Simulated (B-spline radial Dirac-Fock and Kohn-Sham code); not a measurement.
## Photoemission from Cf³⁺ at Cr Kα (5414.7 eV), detector at θ = 60°, φ = 180°

System: californium as Cf³⁺, configuration [Rn] 5f9. The computed values come from an atomic code on a B-spline grid: Dirac-Hartree-Slater photoionisation with a Latter tail; cross sections with all multipoles, angular parameters from the dipole term and its interference with E2. Thresholds are orbital energies of the model. For linearly polarised light dσ/dΩ = σ/(4π) [1 + β P₂(cos θ) + (δ + γ cos²θ) sin θ cos φ], with θ from the polarisation vector and φ the angle between the beam and the projection of the electron momentum on the plane normal to the polarisation. The dipole factor is 1 + βP₂ and the non-dipole term is the rest of the bracket. Open shells are filled statistically over j.

```csv
subshell,threshold (eV),σ (kb),β,γ,δ,dipole factor,non-dipole term,dσ/dΩ (kb/sr)
3p3/2,5136.1,55.2,0.63,0.26,0.195,0.921,-0.226,3.05
3d3/2,4524.5,89.9,0.73,-0.37,-0.021,0.909,+0.098,7.20
3d5/2,4279.9,120,0.98,-0.34,-0.003,0.877,+0.077,9.09
4s,1821.6,4.92,1.67,0.64,-0.005,0.792,-0.135,0.257
4p1/2,1643.0,6.38,1.64,0.18,-0.015,0.795,-0.026,0.390
4p3/2,1305.3,15.6,1.61,-0.03,0.003,0.799,+0.004,0.997
4d3/2,1019.1,16.3,1.38,0.14,0.056,0.828,-0.079,0.971
4d5/2,958.1,21.8,1.37,0.25,0.049,0.829,-0.096,1.27
4f5/2,579.7,7.38,1.04,0.88,0.197,0.870,-0.360,0.299
4f7/2,562.7,8.99,1.01,0.91,0.199,0.874,-0.370,0.360
5s,444.0,1.50,1.70,0.41,-0.006,0.787,-0.084,0.0840
5p1/2,370.2,1.80,1.71,0.06,-0.016,0.786,+0.001,0.113
5p3/2,283.5,4.05,1.68,-0.05,0.005,0.790,+0.006,0.257
5d3/2,174.2,3.38,1.44,0.24,0.055,0.820,-0.099,0.194
5d5/2,161.2,4.45,1.40,0.34,0.048,0.825,-0.116,0.251
5f5/2,41.23,0.572,1.05,0.91,0.189,0.869,-0.360,0.0232
5f7/2,39.29,0.682,1.01,0.94,0.191,0.874,-0.370,0.0274
6s,90.79,0.321,1.71,0.37,-0.007,0.787,-0.073,0.0182
6p1/2,68.10,0.329,1.73,0.04,-0.016,0.784,+0.004,0.0207
6p3/2,53.27,0.659,1.69,-0.05,0.006,0.788,+0.006,0.0416
```
